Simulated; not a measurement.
Born–Oppenheimer molecular dynamics of BF₂H₅SSi (10 atoms, charge 0, multiplicity 1). It starts at the highest image of a converged band, a first-order saddle point between two minima.

All numbers below come from an electronic-structure code, RKS PBE0-D4/6-31G*.

* ensemble: NVE (velocity Verlet)
* time step: 0.5 fs
* steps asked: 200
* starting velocities drawn for: 300 K
* seed: 7398

Frames 0.5 fs apart, positions in Å, forces in eV/Å.

Velocities at 55.0 fs (Å/ps):

```
B 5.92 -7.57 -7.58
Si 4.85 -2.25 -2.52
F -1.31 -1.49 -5.87
F -2.57 -4.26 -1.76
H -46.18 -52.44 -52.82
S -2.70 9.46 10.64
H -8.93 -17.08 7.61
H 28.39 22.01 15.24
H -12.80 2.17 -5.78
H -0.06 -2.96 -7.65
```

```xyz
10
Properties=species:S:1:pos:R:3:forces:R:3 time_fs=55.0 energy_less_start_eV=-0.754 T=1030
B -0.522 -0.577 -0.870 -0.54 0.48 0.61
Si 1.415 -0.569 -0.152 0.11 0.30 -1.89
F -1.479 -1.361 -0.392 0.59 -0.42 -0.49
F -0.986 0.473 -1.552 0.49 -0.37 -0.27
H -2.865 1.624 2.038 0.92 -0.61 -0.30
S -1.773 1.062 1.380 -1.27 1.25 0.59
H 1.436 0.681 0.593 0.14 0.64 0.32
H 2.528 -0.497 -1.252 -0.88 -0.15 0.83
H 1.639 -1.627 0.796 0.24 -0.85 0.50
H -1.936 1.963 0.383 0.21 -0.27 0.08
10
Properties=species:S:1:pos:R:3:forces:R:3 time_fs=55.5 energy_less_start_eV=-0.752 T=1028
B -0.519 -0.581 -0.874 -0.64 0.53 0.61
Si 1.417 -0.570 -0.154 0.12 0.31 -1.94
F -1.480 -1.362 -0.395 0.65 -0.42 -0.49
F -0.988 0.471 -1.553 0.53 -0.39 -0.27
H -2.887 1.597 2.011 0.75 -0.50 -0.17
S -1.775 1.066 1.386 -1.10 1.16 0.41
H 1.432 0.673 0.597 0.12 0.70 0.36
H 2.541 -0.486 -1.244 -0.91 -0.18 0.83
H 1.633 -1.627 0.794 0.26 -0.91 0.54
H -1.935 1.961 0.379 0.21 -0.30 0.13
10
Properties=species:S:1:pos:R:3:forces:R:3 time_fs=56.0 energy_less_start_eV=-0.756 T=1032
B -0.516 -0.585 -0.877 -0.72 0.58 0.60
Si 1.420 -0.571 -0.155 0.11 0.30 -1.91
F -1.481 -1.363 -0.398 0.70 -0.43 -0.49
F -0.989 0.469 -1.554 0.58 -0.41 -0.26
H -2.907 1.569 1.984 0.55 -0.39 -0.05
S -1.776 1.071 1.391 -0.89 1.06 0.25
H 1.428 0.667 0.602 0.11 0.72 0.37
H 2.552 -0.475 -1.233 -0.91 -0.20 0.80
H 1.628 -1.629 0.793 0.27 -0.91 0.53
H -1.935 1.959 0.376 0.22 -0.32 0.16
10
Properties=species:S:1:pos:R:3:forces:R:3 time_fs=56.5 energy_less_start_eV=-0.765 T=1041
B -0.514 -0.588 -0.881 -0.79 0.62 0.60
Si 1.422 -0.572 -0.157 0.08 0.28 -1.80
F -1.481 -1.364 -0.401 0.74 -0.44 -0.49
F -0.990 0.467 -1.555 0.61 -0.43 -0.26
H -2.926 1.539 1.956 0.32 -0.28 0.07
S -1.778 1.076 1.397 -0.65 0.95 0.10
H 1.424 0.662 0.608 0.10 0.70 0.36
H 2.561 -0.465 -1.221 -0.89 -0.21 0.74
H 1.623 -1.634 0.793 0.27 -0.88 0.49
H -1.933 1.955 0.373 0.22 -0.33 0.19
10
Properties=species:S:1:pos:R:3:forces:R:3 time_fs=57.0 energy_less_start_eV=-0.778 T=1053
B -0.511 -0.592 -0.884 -0.86 0.66 0.60
Si 1.425 -0.573 -0.159 0.03 0.25 -1.60
F -1.481 -1.365 -0.404 0.78 -0.44 -0.49
F -0.991 0.465 -1.556 0.65 -0.44 -0.27
H -2.944 1.510 1.929 0.09 -0.19 0.17
S -1.779 1.081 1.402 -0.41 0.84 -0.02
H 1.421 0.660 0.615 0.08 0.65 0.33
H 2.567 -0.456 -1.206 -0.83 -0.23 0.66
H 1.619 -1.640 0.794 0.26 -0.79 0.41
H -1.932 1.951 0.370 0.21 -0.32 0.20
10
Properties=species:S:1:pos:R:3:forces:R:3 time_fs=57.5 energy_less_start_eV=-0.794 T=1068
B -0.509 -0.595 -0.887 -0.91 0.70 0.59
Si 1.427 -0.574 -0.161 -0.05 0.22 -1.33
F -1.482 -1.366 -0.407 0.81 -0.46 -0.48
F -0.992 0.462 -1.557 0.68 -0.44 -0.27
H -2.962 1.480 1.903 -0.12 -0.11 0.25
S -1.781 1.086 1.407 -0.18 0.73 -0.09
H 1.417 0.659 0.622 0.07 0.56 0.28
H 2.572 -0.447 -1.190 -0.75 -0.23 0.56
H 1.615 -1.648 0.797 0.25 -0.67 0.30
H -1.929 1.946 0.368 0.20 -0.29 0.19
10
Properties=species:S:1:pos:R:3:forces:R:3 time_fs=58.0 energy_less_start_eV=-0.809 T=1083
B -0.507 -0.598 -0.890 -0.96 0.74 0.59
Si 1.430 -0.575 -0.163 -0.15 0.17 -1.00
F -1.482 -1.367 -0.411 0.84 -0.47 -0.47
F -0.993 0.460 -1.558 0.70 -0.44 -0.28
H -2.980 1.449 1.876 -0.30 -0.06 0.29
S -1.782 1.091 1.413 0.02 0.64 -0.12
H 1.414 0.659 0.631 0.06 0.45 0.21
H 2.575 -0.439 -1.173 -0.64 -0.24 0.43
H 1.612 -1.658 0.800 0.23 -0.53 0.17
H -1.927 1.941 0.366 0.19 -0.25 0.17
10
Properties=species:S:1:pos:R:3:forces:R:3 time_fs=58.5 energy_less_start_eV=-0.823 T=1096
B -0.505 -0.601 -0.893 -0.99 0.77 0.59
Si 1.432 -0.576 -0.165 -0.28 0.13 -0.62
F -1.482 -1.368 -0.414 0.86 -0.49 -0.46
F -0.994 0.457 -1.559 0.72 -0.44 -0.29
H -2.999 1.418 1.851 -0.41 -0.04 0.30
S -1.784 1.097 1.418 0.16 0.56 -0.11
H 1.411 0.660 0.639 0.04 0.32 0.14
H 2.576 -0.431 -1.155 -0.50 -0.23 0.28
H 1.610 -1.669 0.804 0.21 -0.37 0.02
H -1.923 1.935 0.365 0.17 -0.21 0.13
10
Properties=species:S:1:pos:R:3:forces:R:3 time_fs=59.0 energy_less_start_eV=-0.833 T=1106
B -0.504 -0.603 -0.896 -1.01 0.80 0.60
Si 1.435 -0.577 -0.167 -0.44 0.08 -0.21
F -1.482 -1.369 -0.417 0.88 -0.50 -0.44
F -0.994 0.455 -1.560 0.74 -0.43 -0.30
H -3.019 1.388 1.826 -0.44 -0.04 0.28
S -1.786 1.102 1.423 0.22 0.50 -0.04
H 1.408 0.662 0.649 0.03 0.18 0.05
H 2.576 -0.424 -1.136 -0.33 -0.22 0.11
H 1.608 -1.681 0.807 0.19 -0.20 -0.12
H -1.920 1.928 0.364 0.15 -0.15 0.09
10
Properties=species:S:1:pos:R:3:forces:R:3 time_fs=59.5 energy_less_start_eV=-0.837 T=1110
B -0.502 -0.606 -0.899 -1.01 0.82 0.60
Si 1.437 -0.578 -0.169 -0.62 0.03 0.20
F -1.482 -1.371 -0.421 0.88 -0.52 -0.43
F -0.995 0.452 -1.562 0.75 -0.41 -0.31
H -3.040 1.357 1.802 -0.38 -0.06 0.23
S -1.787 1.107 1.429 0.19 0.44 0.05
H 1.405 0.665 0.658 0.03 0.04 -0.04
H 2.575 -0.417 -1.117 -0.13 -0.21 -0.08
H 1.606 -1.694 0.810 0.17 -0.03 -0.26
H -1.916 1.921 0.363 0.13 -0.09 0.03
10
Properties=species:S:1:pos:R:3:forces:R:3 time_fs=60.0 energy_less_start_eV=-0.834 T=1107
B -0.501 -0.608 -0.901 -1.01 0.84 0.60
Si 1.439 -0.579 -0.172 -0.83 -0.03 0.61
F -1.481 -1.372 -0.424 0.88 -0.55 -0.40
F -0.995 0.450 -1.563 0.76 -0.39 -0.33
H -3.061 1.326 1.779 -0.24 -0.08 0.16
S -1.789 1.112 1.434 0.09 0.40 0.17
H 1.402 0.667 0.667 0.02 -0.10 -0.12
H 2.575 -0.411 -1.098 0.08 -0.18 -0.27
H 1.605 -1.707 0.813 0.15 0.12 -0.39
H -1.911 1.914 0.363 0.10 -0.03 -0.03
10
Properties=species:S:1:pos:R:3:forces:R:3 time_fs=60.5 energy_less_start_eV=-0.824 T=1097
B -0.500 -0.610 -0.903 -0.99 0.85 0.60
Si 1.442 -0.580 -0.174 -1.05 -0.07 1.00
F -1.481 -1.373 -0.428 0.88 -0.57 -0.38
F -0.996 0.447 -1.564 0.76 -0.36 -0.35
H -3.084 1.295 1.756 -0.04 -0.11 0.09
S -1.791 1.118 1.440 -0.08 0.36 0.30
H 1.400 0.669 0.676 0.02 -0.22 -0.20
H 2.574 -0.405 -1.079 0.29 -0.16 -0.47
H 1.605 -1.719 0.815 0.13 0.26 -0.50
H -1.907 1.907 0.362 0.08 0.02 -0.09
```

Of the whole run (100 fs, mean temperature of the second half 1148 K): The conserved energy stayed within 0.12 meV per atom of its start (net change 0.085 meV per atom), so the integration is sound. The kinetic energy rose, since the run started high on the potential surface and went downhill. It ends in pieces (BF2H3Si + H2S), so much of that is their flight and rotation, not heat. A run of 0.1 ps of so small a system gives no equilibrium averages. The orbitals stay closed-shell, which can raise the energy where a bond breaks towards radicals; this wasn't checked here.

The run took 6.3 min on 2 threads of Intel(R) Xeon(R) Platinum 8488C (Sapphire Rapids) (shared host), peak memory 0.22 GiB.
